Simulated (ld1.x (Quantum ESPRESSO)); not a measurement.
**Bi: RRKJ pseudisation with BLYP, fully relativistic reference atom.**

ld1.x (Quantum ESPRESSO) 7.5 was run on this input:

```
&input
   title='Bi', zed=83., rel=2, dft='BLYP', iswitch=3,
   config='[Xe] 4f14 5d10 5f-2 6s2 6p1', rel_dist='average',
   nld=7, rlderiv=2.35, eminld=-5.0, emaxld=5.0, deld=0.02
 /
 &inputp
   pseudotype=2, tm=.false., rho0=0.02, lloc=1,
   nlcc=.true., new_core_ps=.true., rcore=0.65,
   file_pseudopw='Bi.UPF', file_wfcaegen='ae.wfc', file_wfcncgen='nc.wfc', file_beta='beta', file_chi='chi'
 /
4
6S  1  0   2.00   0.00  1.45  1.45  0.0
5D  3  2  10.00   0.00  1.55  1.55  0.0
5F  4  3  -2.00   0.05  2.15  2.15  0.0
6P  2  1   1.00   0.00  2.00  2.00  0.0
 &test
   configts(1)='5d10 6s2 6p1'
 /
```

Command:

```bash
ld1.x < Bi.in > Bi.out
```

Resulting log (shortened: banner, matrices, multipoles, cross overlaps and the repeated all-electron block are left out):

```
[... start of the log left out ...]
     s(6P/6P) =  1.000000  <r> =   2.4431  <r2> =    6.7318  r(max) =   2.1301
     s(6P/6P) =  1.000000  <r> =   2.7089  <r2> =    8.2581  r(max) =   2.3541

     ------------------------ End of All-electron run ------------------------

     --------------------- Generating NC pseudopotential ---------------------

      Generating local pot.: lloc=1, j= 0.50, matching radius rcloc =   2.0000

      Generating local pot.: lloc=1, j= 1.50, matching radius rcloc =   2.0000

      Computing core charge for nlcc:

       r > 0.66 : true rho core
      Core charge pseudized with two Bessel functions
      Integrated core pseudo-charge :  37.06

     Fully relativistic calculation: |psi|^2

     Wfc 6S LC norm =  0.99987069 SC norm =  0.00012580 missing  0.00000351

     Wfc 5D LC norm =  0.99963411 SC norm =  0.00036581 missing  0.00000008

     Wfc 5D LC norm =  0.99965689 SC norm =  0.00034223 missing  0.00000088
     Message from routine compute phi:
     negative determinant

      ld=   1.121394 f2ae  2.723050 faenor  0.156310
           0        1284        1283   100.09896956411470

 %%%%%%%%%%%%%%%%%%%%%%%%%%%%%%%%%%%%%%%%%%%%%%%%%%%%%%%%%%%%%%%%%%%%%%%%%%%%%%
     Error in routine compute_chi (1):
     n is too large
 %%%%%%%%%%%%%%%%%%%%%%%%%%%%%%%%%%%%%%%%%%%%%%%%%%%%%%%%%%%%%%%%%%%%%%%%%%%%%%

     stopping ...
```

The run stopped because the Bessel-function wave could not be built (negative determinant in compute_phi), and the routine for χ then failed on it.

The run took about 0.13 s on one core of a shared server CPU.
